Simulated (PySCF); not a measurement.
## Th⁵⁷⁺ (thorium, charge +57): UHF calculation

Configuration: [Ar] 3d10 4s2 4p3, high-spin 4S determinant. Calculation: PySCF 2.14, in an uncontracted even-tempered set (18 s from 8.6 bohr⁻², ratio 2.5; 14 p from 11 bohr⁻², ratio 2.5; 7 d from 20 bohr⁻², ratio 2.5; 4 f from 53 bohr⁻², ratio 2.7; 4 g from 79 bohr⁻², ratio 2.7); the spin-free X2C one-electron Hamiltonian (Gaussian nucleus).

- Total energy: -23835.371086 hartree
- One-electron energy: -27642.7730 hartree
- Hartree (Coulomb) energy: 4139.4632 hartree
- Exchange energy: -332.0613 hartree
- ⟨S²⟩: 3.7500
- ⟨L²⟩: 0.000
- Sum of ⟨r⟩: 4.606 bohr
- Sum of ⟨r²⟩: 1.011 bohr²

```csv
shell,electrons,mean orbital energy (eV),"rms radius, mean of both spins (bohr)"
1s α,1,-113620.5,0.0158
1s β,1,-113611.3,0.0158
2s α,1,-23893.2,0.0638
2s β,1,-23888.2,0.0638
2p α,3,-20666.3,0.0598
2p β,3,-20656.7,0.0598
3s α,1,-8361.7,0.160
3s β,1,-8352.4,0.160
3p α,3,-7433.8,0.164
3p β,3,-7420.6,0.164
3d α,5,-6567.6,0.149
3d β,5,-6561.4,0.149
4s α,1,-4041.1,0.323
4s β,1,-3989.1,0.323
4p α,3,-3684.7,0.336
```

Spin-orbit coupling, which splits the p, d and f shells strongly at this Z, is absent. Spin-orbit coupling is strong in this species (close to jj coupling), so the high-spin LS determinant is a model state, not a physical level.

Densities and radii are taken from the X2C orbitals without a picture-change correction, which distorts them close to the nucleus.

Spin-orbit constants ζ (cm⁻¹) from the X2C one-electron operator on these orbitals: bare nucleus, nucleus screened by l(l+1)(2l+1)/3 electrons, and screened by the Breit-Pauli mean field of the electrons.

| shell | bare | screened nucleus | mean field |
| --- | --- | --- | --- |
| 2p | 16520000 | 16160000 | 16050000 |
| 3p | 3998000 | 3909000 | 3885000 |
| 3d | 606700 | 539300 | 529000 |
| 4p | 1342000 | 1312000 | 1305000 |
